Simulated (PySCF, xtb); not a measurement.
B(Cl)(Br)(Et) (C2H5BBrCl), SMILES B(Cl)(CC)Br. Other conformers were not sampled.

Harmonic wavenumbers (cm⁻¹) from GFN2-xTB (xtb 6.7.1) at its own minimum, in rising order: 48, 147, 195, 209, 303, 341, 499, 722, 766, 949, 983, 1061, 1095, 1224, 1307, 1420, 1453, 1504, 1504, 2915, 2945, 3038, 3039, 3046.

Task: What does PBE-D3(BJ)/def2-SVP (PySCF) give at its own minimum? (The exact figures need the calculation; the answer reports its results.)

Result: 31, 161, 196, 217, 305, 360, 511, 674, 849, 934, 941, 1032, 1070, 1198, 1280, 1341, 1355, 1423, 1424, 2952, 2978, 2984, 3065, 3066. Paired by order, the mean absolute difference is 36 cm⁻¹ and the zero-point energies are 43.9 and 43.4 kcal/mol.
